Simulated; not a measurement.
All-electron atom: Es XCIII in [He] 2s2 2p3. Method: scalar-relativistic Kohn-Sham, PBE, spin-polarised, spherical densities, finite nucleus; open shells are filled with parallel spins first (spin-orbit coupling, left out, can overturn this in heavy ions); Fermi nuclear charge, rms radius 5.85 fm (estimated from 0.836 A^(1/3) + 0.57 fm); computed with a radial shooting solver on a logarithmic mesh with Libxc functionals.

Normalised radial functions P(r) = r R(r), r in bohr:

| r | 1s up | 2p up | 3s up |
|---|---|---|---|
| 0.0005648 | 2.5786 | 0.0221 | 0.5580 |
| 0.0006953 | 2.9477 | 0.0306 | 0.6353 |
| 0.000863 | 3.3741 | 0.0430 | 0.7233 |
| 0.001063 | 3.8268 | 0.0596 | 0.8148 |
| 0.001308 | 4.3192 | 0.0826 | 0.9117 |
| 0.001624 | 4.8673 | 0.1157 | 1.0154 |
| 0.001999 | 5.4213 | 0.1599 | 1.1142 |
| 0.002461 | 5.9861 | 0.2205 | 1.2059 |
| 0.003055 | 6.5607 | 0.3069 | 1.2847 |
| 0.003761 | 7.0712 | 0.4202 | 1.3328 |
| 0.00463 | 7.4996 | 0.5723 | 1.3386 |
| 0.005747 | 7.8065 | 0.7825 | 1.2803 |
| 0.007075 | 7.9141 | 1.0472 | 1.1410 |
| 0.008711 | 7.7851 | 1.3838 | 0.8996 |
| 0.01081 | 7.3580 | 1.8169 | 0.5252 |
| 0.01331 | 6.6508 | 2.3123 | 0.0440 |
| 0.01639 | 5.6811 | 2.8666 | -0.5318 |
| 0.02034 | 4.4804 | 3.4604 | -1.1641 |
| 0.02504 | 3.2655 | 3.9777 | -1.6942 |
| 0.03083 | 2.1405 | 4.3435 | -1.9928 |
| 0.03827 | 1.2019 | 4.4483 | -1.8776 |
| 0.04712 | 0.5848 | 4.1994 | -1.2330 |
| 0.05801 | 0.2331 | 3.5952 | -0.0825 |
| 0.07142 | 0.0727 | 2.7286 | 1.3431 |
| 0.08864 | 0.0158 | 1.7505 | 2.6539 |
| 0.1091 | 0.0025 | 0.9467 | 3.2763 |
| 0.1344 | 0.0002 | 0.4080 | 3.0486 |
| 0.1668 | 0.0000 | 0.1264 | 2.1391 |
| 0.2053 | 0.0000 | 0.0287 | 1.1380 |
| 0.2528 | 0.0000 | 0.0043 | 0.4363 |
| 0.3138 | 0.0000 | 0.0003 | 0.1068 |
| 0.3863 | 0.0000 | 0.0000 | 0.0170 |

1s up: eigenvalue -150861 eV, 0 radial nodes, <r> = 0.0122 bohr, 90 % of the charge inside 0.0227 bohr. 2p up: eigenvalue -32423 eV, 0 radial nodes, <r> = 0.0472 bohr, 90 % of the charge inside 0.0769 bohr. 3s up (empty): eigenvalue -15595.1 eV, 2 radial nodes at r = 0.0135, 0.0588 bohr, <r> = 0.120 bohr, 90 % of the charge inside 0.176 bohr.

The calculation behind this took 0.09 s of wall time on one thread (processor not recorded).
